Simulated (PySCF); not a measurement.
## How methods differ on the excitation energy of Po⁺

Po⁺ [Xe] 4f14 5d10 6s2 6p3 (4S) → Po⁺ [Xe] 4f14 5d10 6s1 6p3 7s1 (6S), as a difference of total energies. Calculation: PySCF 2.14, in aug-cc-pwCVDZ-PP with ECP60MDF (6s5p4d1f, 48 functions); a scalar-relativistic core potential. Correlated levels: valence and next inner shell: nothing frozen outside the core potential. The calculations carry no spin-orbit coupling.

```
                                method  excitation energy (eV)
                                   UHF                  16.890
    MP2 (valence and next inner shell)                  18.699
SCS-MP2 (valence and next inner shell)                  18.787
   CCSD (valence and next inner shell)                  18.336
CCSD(T) (valence and next inner shell)                  18.376
```

Q: How much does correlation contribute at CCSD(T) (valence and next inner shell)?

A: 18.376 − (16.890) = 1.486 eV, measured against UHF.

Spin-orbit coupling is strong in these open shells (close to jj coupling). The scalar numbers leave it out and a first-order estimate fails, so it can dominate the gap to the real levels.

The promoted electron is Rydberg-like, and one or two diffuse shells describe it only roughly, which tends to raise the upper state.
